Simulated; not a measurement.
Q: Rg, 111 electrons, occupied as [Rn] 5f14 6d10 7s1 (a chosen configuration; the ground configuration is not known). All-electron calculation, scalar-relativistic Kohn-Sham, LDA (Slater exchange, Perdew-Wang correlation), spin-polarised, spherical densities, finite nucleus; open shells are filled with parallel spins first (spin-orbit coupling, left out, can overturn this in heavy ions); Fermi nuclear charge, rms radius 6.05 fm (estimated from 0.836 A^(1/3) + 0.57 fm). Program: a radial shooting solver on a logarithmic mesh with Libxc functionals. Some entries of the table are withheld. Estimate them.

orbital,occ.,eigenvalue (hartree),r(max) (bohr),<1/r> (bohr^-1)
1s up,1,-6884.819,0.005409,182.5
1s down,1,-6884.818,0.005409,182.5
2s up,1,-1395.003,0.03495,43.11
2s down,1,-1395.003,0.03495,43.11
2p up,3,-1055.701,0.03225,30.98
2p down,3,-1055.700,0.03225,30.98
3s up,1,-372.6540,0.1010,15.40
3s down,1,-372.6538,0.1010,15.40
3p up,3,-282.0136,0.1093,12.12
3p down,3,-282.0134,0.1093,12.12
3d up,5,-225.7665,0.09049,10.92
3d down,5,-225.7662,0.09049,10.92
4s up,1,-105.5911,0.2239,6.738
4s down,1,-105.5908,0.2239,6.738
4p up,3,-76.24747,0.2500,5.499
4p down,3,-76.24706,0.2500,5.499
4d up,5,-54.85548,0.2528,4.922
4d down,5,-54.85505,0.2528,4.922
4f up,7,-34.82314,0.2130,4.565
4f down,7,-34.82273,0.2130,4.565
5s up,1,-26.93594,0.4465,3.193
5s down,1,-26.93536,0.4465,3.193
5p up,3,-17.16895,0.5108,2.616
5p down,3,-17.16823,0.5108,2.616
5d up,5,-9.41672,0.5625,2.229
5d down,5,-9.41577,0.5625,2.229
6s up,1,-4.64328,0.8905,1.437
6s down,1,-4.64177,0.8905,1.437
5f up,7,-2.32641,0.6261,1.779
5f down,7,-2.32518,0.6261,1.780
6p up,3,(1),1.084,1.098
6p down,3,(2),1.084,1.099
7s up,1,-0.32499,2.157,0.4947
7s down,0,-0.30665,2.152,0.4940
6d up,5,-0.24853,1.448,0.7015
6d down,5,-0.23631,1.442,0.7059

A: 
(1) 6p up eigenvalue (hartree): -2.07609
(2) 6p down eigenvalue (hartree): -2.07257

Time and hardware: the calculation behind this took 0.44 s on one thread (processor not recorded).
